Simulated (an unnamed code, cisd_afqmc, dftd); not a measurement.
System: AlH3S, charge 0, singlet. AlH3S (SMILES [AlH2][SH]).
B3LYP-D3(BJ)/def2-TZVP minimum from the unnamed code:
```xyz
5

Al    -0.7016    -0.8662     0.1235
H     -0.1212    -2.2276     0.6550
H     -2.2113    -0.6261    -0.2525
S      0.7274     0.7787    -0.0916
H     -0.1860     1.6563    -0.5424
```

Wanted: enthalpy of formation at 298 K (by atomisation, with harmonic B3LYP-D3(BJ) thermal terms and the atoms' measured values of the G2/97 table; no spin-orbit terms), in kJ/mol. Radicals and triplets start from unrestricted determinants; spin-orbit coupling is neglected. Correlated methods leave the cores frozen. Rows without X2C or -DK are non-relativistic. AFQMC is phaseless with a CISD trial state; ± is one standard error, without the phaseless bias. Outlying blocks are dropped, and bars are widened where a walk drifts. Over all cases where full CI ran beside it in this data, AFQMC minus full CI had a median of +0.1 mEh and passed +0.4 mEh in a tenth of the cases. CBS(X,Y): correlation extrapolated as X^-3, Hartree-Fock from the larger set (Q,5: extrapolated as (X+1)exp(-9√X)). A bracket is a step between two methods taken in the basis named. Functionals run without relativity, which enters their misses. Double hybrids freeze cores in their MP2 part. 'core' is core correlation in cc-pwCVTZ (1s frozen past Ne), 'X2C' scalar relativity in cc-pVTZ-DK, both at CCSD(T). Where a partner has so few electrons that a lower coupled-cluster level is exact, that level stands in.

```
level                                                                                                                          program  enthalpy of formation at 298 K (kJ/mol)  difference against the last row
----------------------------------------------------------------------------------------------------------------------  --------------  ---------------------------------------  -------------------------------
PBE0-D4/def2-TZVPD                                                                                                     unnamed + dftd4                                     19.0                             26.1
B2PLYP/def2-TZVPD                                                                                                              unnamed                                     24.1                             31.2
B2GP-PLYP-D4/def2-TZVPD                                                                                                unnamed + dftd4                                     22.6                             29.7
B2GP-PLYP/def2-TZVPD                                                                                                           unnamed                                     25.5                             32.6
MP2/cc-pV(Q+d)Z                                                                                                                unnamed                                      7.5                             14.6
CCSD/cc-pV(T+d)Z                                                                                                               unnamed                                     42.7                             49.8
CCSD(T)/cc-pV(5+d)Z                                                                                                            unnamed                                     -5.0                              2.1
CCSDT(Q)/cc-pV(T+d)Z                                                                                                           unnamed                                     28.0                             35.1
AFQMC/CISD/cc-pV(D+d)Z                                                                                                      cisd_afqmc                               98.0 ± 1.3                            105.1
CCSD(T)/CBS(cc-pV(Q+d)Z,cc-pV(5+d)Z) + [CCSDTQ - CCSD(T)]/cc-pV(D+d)Z + core + X2C                                             unnamed                                     -7.9                             -0.8
CCSD(T)/CBS(cc-pV(Q+d)Z,cc-pV(5+d)Z) + [CCSDT(Q) - CCSD(T)]/cc-pV(T+d)Z + [CCSDTQ - CCSDT(Q)]/cc-pV(D+d)Z + core + X2C         unnamed                                     -7.1                              0.0
```
